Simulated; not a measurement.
The nuclear charge of neutral einsteinium is varied continuously with 99 electrons held in [Rn] 5f11 7s2. All-electron calculation, Dirac Kohn-Sham, PBEsol, spin-unpolarised, spherical densities, finite nucleus; open shells are shared between the two j in proportion to 2j + 1; Fermi nuclear charge, rms radius 5.85 fm (estimated from 0.836 A^(1/3) + 0.57 fm). Program: a radial shooting solver on a logarithmic mesh with Libxc functionals. By the Hellmann-Feynman theorem dE/dZ = E(electron-nucleus)/Z, the electronic potential at the nucleus (averaged over a nucleus of fixed radius).

Z     E (hartree)  E(electron-nucleus)/Z (hartree)   HOMO  e(HOMO) (eV)  <r> HOMO (bohr)
98.8  -33781.4497                         -899.130  5f7/2        -1.516            1.222
98.9  -33871.4494                         -900.864  5f7/2        -2.574            1.206
99    -33961.6225                         -902.599  5f7/2        -3.677            1.193
99.1  -34051.9692                         -904.336  7s1/2        -4.671            3.800
99.2  -34142.4898                         -906.076  7s1/2        -5.314            3.729
99.3  -34233.1845                         -907.818  7s1/2        -5.976            3.662
99.4  -34324.0535                         -909.563  7s1/2        -6.657            3.600
99.5  -34415.0972                         -911.310  7s1/2        -7.355            3.541
99.6  -34506.3157                         -913.060  7s1/2        -8.069            3.486
99.7  -34597.7093                         -914.813  7s1/2        -8.800            3.434
99.8  -34689.2783                         -916.569  7s1/2        -9.547            3.384
99.9  -34781.0231                         -918.327  7s1/2       -10.309            3.337
100   -34872.9439                         -920.089  7s1/2       -11.085            3.292

The central difference of E at Z = 99 is -902.599 hartree, to compare with the third column; the second derivative is -17.4 hartree.

Run times: 13 timed runs behind this needed 0.22 to 0.31 s of wall time each (median 0.22 s), on one thread (processor not recorded).
